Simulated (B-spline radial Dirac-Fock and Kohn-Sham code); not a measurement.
The computed values come from a B-spline atomic structure program: Dirac-Fock ΔSCF + Breit + QED. Correlation and solid-state effects are left out.

**Question.** Identify the element and charge state from the binding energies below (tabulated ground configuration; the least bound level is included).

```tsv
level	binding energy (eV)
1s	23501.2
2s	3697.4
2p3/2	3284.4
3s	898.8
3d3/2	580.4
3d5/2	575.6
4p	278.0
```

**Answer.** Rh¹²⁺: Z = 45 with 33 electrons, [Ar] 3d10 4s2 4p3. The hydrogen-like estimate √(E/Ry) = 41.6 for the K level lies 3.4 below Z (screening lowers it, relativity raises it); the outermost level, at 278.0 eV, points to the charge.

**Question.** An atom or ion in its tabulated ground configuration has these computed binding energies (the last is its least bound level). Which is it?

```
level  binding energy (eV)
   1s             117972.6
   2s              28234.9
2p1/2              27575.5
2p3/2              24064.2
```

**Answer.** Th⁸⁰⁺: Z = 90 with 10 electrons, [He] 2s2 2p6. The hydrogen-like estimate √(E/Ry) = 93.1 for the K level lies 3.1 above Z (screening lowers it, relativity raises it); the outermost level, at 24064.2 eV, points to the charge.

**Question.** An atom or ion in its tabulated ground configuration has these computed binding energies (the last is its least bound level). Which is it?

```csv
level,binding energy (eV)
1s,117839.0
3s,7760.0
3d3/2,5935.7
4s,3409.5
4p1/2,3243.2
4p3/2,2963.4
4d,2671.6
```

**Answer.** U⁴⁷⁺: Z = 92 with 45 electrons, [Kr] 4d9. The hydrogen-like estimate √(E/Ry) = 93.1 for the K level lies 1.1 above Z (screening lowers it, relativity raises it); the outermost level, at 2671.6 eV, points to the charge.
